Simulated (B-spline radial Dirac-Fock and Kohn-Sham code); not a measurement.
**How the binding energies of Tc⁶⁺ add up**

System: Tc⁶⁺, [Kr] 4d1, inside a Watson sphere of charge -6 and radius 1.8 Å (a model of the Madelung potential; inside it an electron's potential energy is raised by 48.0 eV); nuclear rms radius 4.4112 fm (A = 97).

The computed values come from a B-spline atomic structure program: Dirac-Fock (average of configuration) total-energy differences with a finite nucleus, the Breit interaction including its frequency dependence, and self-energy and vacuum-polarisation corrections. No correlation. Energies are counted from the vacuum level.

All terms are in eV, carry their sign (relaxation lowers the binding energy) and add up to the binding energy; ⟨r⟩ is the mean radius of the orbital in the initial state.

```tsv
subshell	−ε (Koopmans)	relaxation	Gaunt	retardation	QED	binding energy	⟨r⟩ (bohr)
K (1s)	21213.1	-54.36	-42.37	3.19	-19.55	21100.0	0.034
L1 (2s)	3137.3	-25.83	-3.52	0.17	-2.29	3105.8	0.149
L2 (2p1/2)	2886.0	-28.79	-6.41	0.70	0.22	2851.7	0.127
L3 (2p3/2)	2767.1	-28.00	-4.58	0.81	-0.02	2735.3	0.132
M1 (3s)	611.0	-7.44	-0.43	0.01	-0.43	602.7	0.412
M2 (3p1/2)	513.0	-7.70	-0.87	0.09	0.04	504.6	0.407
M3 (3p3/2)	492.4	-7.41	-0.55	0.11	0.00	484.5	0.417
M4 (3d3/2)	320.0	-8.44	-0.17	0.00	0.05	311.4	0.395
M5 (3d5/2)	316.1	-8.32	-0.04	0.00	0.03	307.8	0.399
N1 (4s)	121.9	-1.00	-0.07	0.00	-0.07	120.8	1.029
N2 (4p1/2)	88.42	-0.93	-0.12	0.01	0.01	87.39	1.097
N3 (4p3/2)	84.97	-0.88	-0.07	0.02	0.00	84.04	1.119
N4,5 (4d)	40.16	-0.50	0.01	0.00	0.01	39.67	1.331
```

For the deepest level, K (1s), the Breit terms make up -0.186 % of the binding energy, QED -0.093 % and orbital relaxation -0.258 %.

Spin-orbit splittings: 2p 116.5 eV, 3p 20.08 eV, 3d 3.67 eV, 4p 3.35 eV.
